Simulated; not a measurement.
BeMe(OMe) (C2H6BeO). Total charge 0; singlet. Geometry relaxed at r2SCAN-D4/def2-TZVP.

Cartesian coordinates in Å:
```
Be 0.362 0.435 0.002
C 1.445 1.729 0.006
H 0.986 2.651 -0.365
H 2.319 1.536 -0.624
H 1.823 1.947 1.010
O -0.528 -0.631 -0.001
C -1.415 -1.693 -0.006
H -2.321 -1.441 -0.569
H -1.711 -1.957 1.015
H -0.961 -2.576 -0.469
```

(1) Estimate the harmonic wavenumbers at RKS r2SCAN-D4/def2-TZVP (unscaled). Is this a minimum?

Answers

(1) 12i, 45, 46, 242, 242, 534, 698, 698, 1072, 1197, 1197, 1224, 1448, 1448, 1464, 1497, 1497, 1568, 2986, 3018, 3049, 3049, 3092, 3092 cm⁻¹. Yes, no mode is imaginary beyond noise. Zero-point energy 205.8 kJ/mol. It took 1.7 min on 4 threads of Arm Neoverse V1 on a shared host.
